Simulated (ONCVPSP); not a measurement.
## Reading a pseudo-wave (Fr (Z = 87))

Columns: radius, all-electron u(r) and pseudo u(r) of the 6p shell (level -14.66 eV) of francium in the configuration [Xe] 4f14 5d10 6s2 6p6 7s0.5; PBE, scalar-relativistic, ONCV scheme, ONCVPSP 4.0.1.

```json
{"r (bohr)": "0.170", "all-electron": "-0.0511", "pseudo": "0.0146"}
{"r (bohr)": "0.340", "all-electron": "0.2104", "pseudo": "0.0570"}
{"r (bohr)": "0.510", "all-electron": "-0.2094", "pseudo": "0.1232"}
{"r (bohr)": "0.680", "all-electron": "-0.3901", "pseudo": "0.2075"}
{"r (bohr)": "0.850", "all-electron": "-0.2519", "pseudo": "0.3029"}
{"r (bohr)": "1.020", "all-electron": "0.0207", "pseudo": "0.4021"}
{"r (bohr)": "1.190", "all-electron": "0.2936", "pseudo": "0.4977"}
{"r (bohr)": "1.360", "all-electron": "0.5093", "pseudo": "0.5834"}
{"r (bohr)": "1.530", "all-electron": "0.6554", "pseudo": "0.6533"}
{"r (bohr)": "1.700", "all-electron": "0.7391", "pseudo": "0.7032"}
{"r (bohr)": "1.870", "all-electron": "0.7730", "pseudo": "0.7306"}
{"r (bohr)": "2.040", "all-electron": "0.7702", "pseudo": "0.7350"}
{"r (bohr)": "2.210", "all-electron": "0.7422", "pseudo": "0.7185"}
{"r (bohr)": "2.380", "all-electron": "0.6981", "pseudo": "0.6846"}
{"r (bohr)": "2.550", "all-electron": "0.6448", "pseudo": "0.6384"}
{"r (bohr)": "2.720", "all-electron": "0.5874", "pseudo": "0.5849"}
{"r (bohr)": "2.890", "all-electron": "0.5294", "pseudo": "0.5286"}
{"r (bohr)": "3.060", "all-electron": "0.4729", "pseudo": "0.4728"}
{"r (bohr)": "3.230", "all-electron": "0.4197", "pseudo": "0.4196"}
{"r (bohr)": "3.400", "all-electron": "0.3703", "pseudo": "0.3703"}
{"r (bohr)": "3.570", "all-electron": "0.3253", "pseudo": "0.3253"}
{"r (bohr)": "3.740", "all-electron": "0.2847", "pseudo": "0.2847"}
{"r (bohr)": "3.910", "all-electron": "0.2484", "pseudo": "0.2484"}
{"r (bohr)": "4.080", "all-electron": "0.2161", "pseudo": "0.2161"}
{"r (bohr)": "4.250", "all-electron": "0.1876", "pseudo": "0.1876"}
{"r (bohr)": "4.420", "all-electron": "0.1625", "pseudo": "0.1625"}
```

Question: How many radial nodes do the two functions have?

Answer: The all-electron 6p function has n − l − 1 = 4 (the table is too coarse to show those close to the nucleus); the pseudo-wave has 0, since the states of the same l below it are removed with the core.

Question: At about which radius was the pseudo-wave matched?

Answer: 3.40 bohr. The columns agree to 0.0005 from 3.06 bohr on; several derivatives are matched, so the curves merge somewhat inside the radius.

Question: Is the pseudo-wave norm-conserving?

Answer: Yes: the ONCV scheme keeps the norm inside the radius equal to the all-electron one, which fixes the energy derivative of the logarithmic derivative at the level.

Run time: the ONCVPSP run behind this took 9.3 s (wall time) on one thread (processor not recorded).
